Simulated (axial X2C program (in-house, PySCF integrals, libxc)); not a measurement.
# A run on HsSe without results

A two-component calculation with an in-house all-electron X2C program for linear molecules (integrals from PySCF).

Input and command:
```json
{"zs": [108, 34], "q": 0, "bas": ["dyall-acv3z", "dyall-acv3z"], "r0": 2.32, "eom": "ee", "thr": -2.0, "nmax": 88}
```
```bash
python soeom.py task.json out
```

Keys: zs atomic numbers; q charge; bas basis sets; r0 starting distance in Å; eom kind of EOM run; thr threshold in hartree for freezing inner shells (an s shell follows its p shell); nmax most natural virtual spinors.

Outcome:

The program refused: none of the low determinants of the reference species is a closed shell, which the EOM method needs.
